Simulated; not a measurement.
`CC(C)Br` and `BNC(C)C` differ in one atom or group.

PBE0-D4/def2-TZVP geometries, multiplicity 1. Each molecule was computed in one conformer, which needn't be the lowest.

Scalar relativity is left out up to krypton.

```csv
property,`CC(C)Br`
HOMO energy (PBE/def2-TZVPP) / eV,-6.49
zero-point energy (PBE0-D4/def2-TZVP) / kJ/mol,247.3
"ideal-gas entropy at 298 K and 1 bar (rigid rotor, harmonic PBE0-D4/def2-TZVP) / J/(mol·K)",314
HOMO–LUMO gap (B3LYP/def2-TZVPP) / eV,7.38
HOMO energy (PBE0/def2-TZVPP) / eV,-7.78
LUMO energy (PBE0/def2-TZVPP) / eV,0.14
```

Problem. What does the change do to each property? (Estimate.)

Solution. Computed: 
| property | `BNC(C)C` | shift |
| --- | --- | --- |
| HOMO energy (PBE/def2-TZVPP) / eV | -6.57 | -0.08 |
| zero-point energy (PBE0-D4/def2-TZVP) / kJ/mol | 349.7 | 102.4 |
| ideal-gas entropy at 298 K and 1 bar (rigid rotor, harmonic PBE0-D4/def2-TZVP) / J/(mol·K) | 329 | 15 |
| HOMO–LUMO gap (B3LYP/def2-TZVPP) / eV | 7.63 | 0.25 |
| HOMO energy (PBE0/def2-TZVPP) / eV | -7.83 | -0.05 |
| LUMO energy (PBE0/def2-TZVPP) / eV | 0.27 | 0.13 |

With PBE0 the HOMO falls by 0.05 eV and the LUMO rises by 0.13 eV, so the gap widens by about 0.18 eV. PBE moves the HOMO by -0.08 eV and ωB97M-V by -0.13 eV. The zero-point energy changes by 102.4 kJ/mol with +12 modes.

B3LYP here is the variant with VWN-RPA as its local correlation; programs differ in this.

Spin–orbit coupling is left out; it splits and shifts lone-pair levels of the heavy atoms by tenths of an eV.

Positive LUMOs are unbound, so they and the gaps depend on the basis.

Wall times of runs on species here (11 to 15 atoms): PBE0-D4/def2-TZVPP single point (2 runs), 2.7 to 3 s each; B97M-V/def2-TZVPP single point (2 runs), 8.5 to 10 s each; wB97M-V/def2-TZVPP single point (2 runs), 11 to 12 s each; PBE0-D4/def2-TZVP relaxation (2 runs), 14 to 19 s each; PBE0-D4/def2-TZVP vibrational analysis (2 runs), 2.5 to 2.9 min each. They ran on 4 threads of Arm Neoverse V1 or Arm Neoverse V2. The hosts were shared with other jobs. The program was a development build.
